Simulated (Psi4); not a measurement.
Intended: H4O4Si, charge +1, doublet, geometry from GFN2-xTB (a state made from the parent by changing its charge; the spin is typed, not shown lowest), HF/def2-SV(P) (Psi4 1.11).

The Psi4 input:
```
memory 2 GB

molecule {
1 2
O     0.79612351    1.18702054   -0.75176812
Si    0.00000000    0.00000000   -0.00000000
O    -1.09252488    0.61684979    1.01679468
O    -0.78224479   -0.91629017   -1.07540277
O     1.07864617   -0.88758016    0.81037621
H     1.06717428    2.05293366   -0.43562356
H    -1.47782413    0.24794093    1.81596436
H    -1.21378610   -0.67784802   -1.90010810
H     1.62443595   -1.62302657    0.51976730
}

set {
  basis def2-sv(p)
  reference uhf
  maxiter 3
}

energy('scf')
print_variables()
```

Output, abridged:

```
   -------------------------
     A         82      82
   -------------------------
    Total      82      82
   -------------------------

  ==> Iterations <==

                           Total Energy        Delta E     RMS |[F,P]|

   @DF-UHF iter SAD:  -589.37517936416828   -5.89375e+02   0.00000e+00
   @DF-UHF iter   1:  -589.95280694358519   -5.77628e-01   7.00297e-03 ADIIS/DIIS
   @DF-UHF iter   2:  -590.07589152602475   -1.23085e-01   3.74895e-03 ADIIS/DIIS
   @DF-UHF iter   3:  -590.11455240022690   -3.86609e-02   9.46127e-04 ADIIS/DIIS

PsiException: Could not converge SCF iterations in 3 iterations.

  Failed to converge.

Traceback (most recent call last):
  File "psi4", line 375, in <module>
  File "<string>", line 31, in <module>
  File "site-packages/psi4/driver/driver.py", line 533, in energy
  File "site-packages/psi4/driver/procrouting/proc.py", line 2760, in run_scf
  File "site-packages/psi4/driver/procrouting/proc.py", line 2047, in scf_helper
  File "site-packages/psi4/driver/procrouting/scf_proc/scf_iterator.py", line 93, in scf_compute_energy
  File "site-packages/psi4/driver/procrouting/scf_proc/scf_iterator.py", line 86, in scf_compute_energy
  File "site-packages/psi4/driver/procrouting/scf_proc/scf_iterator.py", line 609, in scf_iterate

psi4.driver.p4util.exceptions.SCFConvergenceError: Could not converge SCF iterations in 3 iterations.

Printing out the relevant lines from the Psithon --> Python processed input file:
    """)
    core.IO.set_default_namespace("")
    core.set_global_option("BASIS", "def2-sv(p)")
    core.set_global_option("REFERENCE", "uhf")
    core.set_global_option("MAXITER", 3)
--> energy('scf')
    print_variables()

!-----------------------------------------------------!
!                                                     !
!  Could not converge SCF iterations in 3 iterations. !
!                                                     !
!-----------------------------------------------------!
```

Question: What went wrong, and how is it mended?

Answer: maxiter is too small. The run doesn't converge: `Could not converge SCF iterations in 3 iterations.`. Mend: leave the default.
```diff
   reference uhf
-  maxiter 3
 }
```
The mended run converges to -590.12732 Eh.
